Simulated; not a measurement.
Consider the ligand exchange at the Si–O bond: `O[SiH2]O` + `C[SeH]` → `C[Se][SiH2]O` + H₂O.

Isolated molecules relaxed with PBE0-D4/def2-TZVP; ΔE leaves out vibrations. CCSD(T)/CBS is the MP2 limit (def2-TZVPP, def2-QZVPP) plus CCSD(T) − MP2 in def2-TZVPP, frozen cores. This one scheme is used for every species. Functionals use def2-TZVPP. For Se outer-core shells are correlated without core-valence functions, which leaves a few kJ/mol of doubt a bond. Scalar relativity is left out up to krypton. Each species was taken in one conformer, which may not be the lowest.

`O[SiH2]O`:

```xyz
7

O     1.135    0.863    0.265
Si   -0.281    0.034    0.328
O    -0.530   -0.936   -0.973
H     1.949    0.359    0.310
H    -0.312   -0.900    1.477
H    -1.310    1.095    0.418
H    -0.653   -0.516   -1.825
```

`C[SeH]`:

Z-matrix (Å, degrees):
```
C
Se 1 1.949
H 1 1.088 2 110.6
H 1 1.087 2 110.6 3 -123.3
H 1 1.089 2 106.0 3 118.4
H 2 1.468 1 95.4 3 61.7
```

`C[Se][SiH2]O`:

```xyz
10

C    -0.676    1.433   -0.840
Se   -1.497   -0.333   -0.628
Si    0.088   -1.193    0.720
O     1.540   -1.240   -0.060
H     0.311    1.329   -1.286
H    -0.615    1.938    0.122
H    -1.323    1.997   -1.509
H    -0.395   -2.550    1.075
H     0.253   -0.363    1.947
H     2.314   -1.016    0.460
```

H₂O:

Cartesian coordinates in Å:
```
O -0.209 0.258 -0.202
H 0.702 0.343 0.085
H -0.493 -0.601 0.117
```

Problem. Is it downhill or uphill in electronic energy at CCSD(T)/CBS, and by how much? (Estimate.)

Solution. The program gave: Uphill: ΔE = +42.9 kJ/mol.

Problem. What do these levels give: PBE-D4, PBE0-D4, MP2/def2-TZVPP, SCS-MP2/def2-TZVPP, SCS-MP2/def2-QZVPP, HF/CBS(def2)? (Estimate.)

Solution. Computed: PBE-D4 35.0, PBE0-D4 37.8, MP2/def2-TZVPP 46.3, SCS-MP2/def2-TZVPP 53.0, SCS-MP2/def2-QZVPP 49.6, HF/CBS(def2) 69.9 kJ/mol.

Largest T1 diagnostic among the species: 0.011.

The D4 term adds −9.3 kJ/mol with B3LYP and −5.2 kJ/mol with PBE0; it sums over pairs of atoms, weighted by their polarisabilities, and B3LYP, whose exchange is more repulsive, gets the larger term. In def2-TZVPP, CCSD(T) changes the Hartree–Fock value by −18.7 kJ/mol (the triples alone add −3.3 kJ/mol) and MP2 changes it by −22.6 kJ/mol.

B3LYP here is the variant with VWN-RPA as its local correlation; programs differ in this.

Wall-clock times of runs on species here (3 to 10 atoms): PBE0-D4/def2-TZVPP single point (4 runs), 0.2 to 2.5 s each on 2 to 4 threads; PBE-D4/def2-TZVPP single point (4 runs), 0.25 to 2 s each on 2 to 4 threads; CCSD(T)/def2-QZVPP single point, 1.4 s on 2 threads; MP2/def2-QZVPP single point (3 runs), 4.9 to 17 s each on 2 to 4 threads; CCSD(T)/def2-TZVPP single point (4 runs), 0.3 s to 2 min each on 2 to 4 threads; PBE0-D4/def2-TZVP vibrational analysis (3 runs), 0.8 to 43 s each on 2 to 4 threads. They ran on Arm Neoverse V1 or Arm Neoverse V2 (where recorded). Some hosts were shared, and the program was a development build.
